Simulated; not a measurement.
Results of a calculation; reference values are marked as such.
Species: Ir2+. Configuration: [Kr] 4d10 4f14 5s2 5p5.75 5d7.25 (fractional occupations, a model configuration). Level of theory: scalar-relativistic Kohn-Sham, SCAN, spin-unpolarised, spherical densities, finite nucleus; meta-GGA in the generalised Kohn-Sham scheme; Fermi nuclear charge, rms radius 5.4032 fm (a radial shooting solver on a logarithmic mesh with Libxc functionals).

Radial electron density D(r) = 4 pi r^2 rho(r):

| r (bohr) | D(r) (e/bohr) |
|---|---|
| 0.003155 | 44.17 |
| 0.003644 | 51.95 |
| 0.004208 | 60.39 |
| 0.00486 | 69.26 |
| 0.005613 | 78.24 |
| 0.006482 | 86.85 |
| 0.007486 | 94.55 |
| 0.008645 | 100.7 |
| 0.009905 | 104.6 |
| 0.01144 | 106.2 |
| 0.01321 | 105.4 |
| 0.01526 | 102.4 |
| 0.01762 | 98.37 |
| 0.02035 | 95.02 |
| 0.0235 | 94.26 |
| 0.02714 | 97.78 |
| 0.03134 | 106.2 |
| 0.0362 | 118.5 |
| 0.04181 | 131.5 |
| 0.04828 | 141.1 |
| 0.05576 | 143.2 |
| 0.06388 | 137.4 |
| 0.07378 | 125.6 |
| 0.0852 | 114.5 |
| 0.0984 | 110.9 |
| 0.1136 | 116.9 |
| 0.1312 | 127.6 |
| 0.1516 | 132.5 |
| 0.175 | 123.6 |
| 0.2022 | 102.5 |
| 0.2335 | 80.83 |
| 0.2696 | 70.53 |
| 0.3114 | 74.01 |
| 0.3596 | 82.31 |
| 0.412 | 83.66 |
| 0.4758 | 73.39 |
| 0.5495 | 55.64 |
| 0.6346 | 38.82 |
| 0.7329 | 27.81 |
| 0.8464 | 22.10 |
| 0.9775 | 18.87 |
| 1.129 | 15.88 |
| 1.304 | 12.35 |
| 1.506 | 8.767 |
| 1.739 | 5.757 |
| 2.008 | 3.511 |
| 2.301 | 2.037 |
| 2.657 | 1.041 |
| 3.069 | 0.4696 |
| 3.544 | 0.1809 |
| 4.093 | 0.05744 |
| 4.727 | 0.01452 |
| 5.459 | 0.002818 |

D(r) has 4 maxima, at r = 0.0117, 0.0536, 0.149, 0.393 bohr, and minima at 0.0226, 0.0968, 0.276 bohr, inside which lie 1.89, 11.07, 29.89 electrons.

The calculation behind this took 0.13 s (wall time) on one thread (processor not recorded).
